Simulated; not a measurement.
Rn25+, 61 electrons, occupied as [Kr] 4d10 4f14 5s1. Method: scalar-relativistic Kohn-Sham, LDA (Slater exchange, VWN5 correlation), spin-polarised, spherical densities, finite nucleus; open shells are filled with parallel spins first (spin-orbit coupling, left out, can overturn this in heavy ions); Fermi nuclear charge, rms radius 5.6915 fm; computed with a radial shooting solver on a logarithmic mesh with Libxc functionals.

Normalised radial functions P(r) = r R(r), r in bohr:

r	5s down	5p up
0.001905	0.1964	0.0130
0.002481	0.2264	0.0199
0.00323	0.2553	0.0303
0.004207	0.2794	0.0459
0.005477	0.2926	0.0688
0.007075	0.2874	0.1005
0.009213	0.2532	0.1458
0.012	0.1794	0.2056
0.01562	0.0591	0.2785
0.02034	-0.1032	0.3561
0.02649	-0.2813	0.4183
0.03449	-0.4183	0.4295
0.04491	-0.4313	0.3432
0.05848	-0.2469	0.1243
0.07554	0.1124	-0.1944
0.09836	0.5057	-0.5093
0.1281	0.6177	-0.5882
0.1668	0.2200	-0.2512
0.2172	-0.5024	0.3924
0.2828	-0.9011	0.8492
0.3682	-0.4281	0.5921
0.4794	0.6598	-0.3433
0.6243	1.4340	-1.2386
0.8064	1.3130	-1.3758
1.05	0.6582	-0.8286
1.367	0.1732	-0.2666
1.78	0.0210	-0.0410
2.318	0.0010	-0.0025

5s down (empty): eigenvalue -767.34 eV, 4 radial nodes at r = 0.0173, 0.0703, 0.181, 0.411 bohr, <r> = 0.696 bohr, 90 % of the charge inside 0.970 bohr. 5p up (empty): eigenvalue -679.84 eV, 3 radial nodes at r = 0.0651, 0.186, 0.440 bohr, <r> = 0.751 bohr, 90 % of the charge inside 1.05 bohr.

Timing: the calculation behind this took 0.24 s (wall time) on one thread (processor not recorded).
